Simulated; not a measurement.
Relaxation of C$_{3}$H$_{5}$FO$_{3}$ (12 atoms, charge 0, multiplicity 1), to a largest force component of 0.02 eV/Å in at most 40 steps.

These are results of RKS PBE/STO-3G, not measurements.

```xyz
12
Properties=species:S:1:pos:R:3:forces:R:3
O 0.032 -2.075 -0.286 0.89 -0.97 -0.56
C 0.159 -1.216 0.871 -0.05 -1.69 0.70
C 0.056 0.278 0.537 2.75 -1.05 1.10
F 0.163 1.059 1.650 -0.29 1.15 1.92
O 1.024 0.698 -0.469 5.58 0.11 -0.24
C -0.050 1.425 -1.092 0.45 -0.40 -0.22
O -0.951 0.588 -0.363 -7.81 -0.24 -1.04
H -0.692 -1.596 -0.822 -0.67 0.66 -0.30
H 1.134 -1.449 1.359 0.15 0.18 -0.08
H -0.619 -1.484 1.608 -0.58 0.16 0.76
H -0.112 2.469 -0.807 -0.14 1.85 0.09
H -0.067 1.248 -2.151 -0.29 0.24 -2.14
```

Problem. Where does it end, and by what steps?

Solution. The forces met the threshold. Limits of this set-up: minimal basis. After 10 steps the energy has fallen by 1.271 eV; H8 moved furthest, 0.64 Å.

```
step  energy less start (eV)  largest force component (eV/Å)  accepted
   0                  0.0000                           7.813       yes
   1                 -0.9783                           1.931       yes
   2                 -1.1055                           0.634       yes
   3                 -1.1620                           0.610       yes
   4                 -1.2179                           0.549       yes
   5                 -1.2376                           0.601       yes
   6                 -1.2601                           0.170       yes
   7                 -1.2671                           0.091       yes
   8                 -1.2700                           0.058       yes
   9                 -1.2707                           0.044       yes
  10                 -1.2708                           0.016       yes
```

```xyz
12
Properties=species:S:1:pos:R:3
O -0.385 -1.880 -0.378
C 0.237 -1.286 0.799
C 0.055 0.313 0.711
F -0.226 0.905 1.927
O 1.094 1.080 -0.074
C 0.055 1.278 -1.128
O -1.025 0.568 -0.355
H -0.936 -1.019 -0.674
H 1.331 -1.524 0.855
H -0.229 -1.616 1.772
H -0.191 2.361 -1.321
H 0.297 0.764 -2.102
```

Whether the end is a true minimum wasn't checked by a vibrational analysis.

Run time: 60 s on 1 thread of Arm Neoverse N1, on a shared host, peak memory 0.14 GiB.
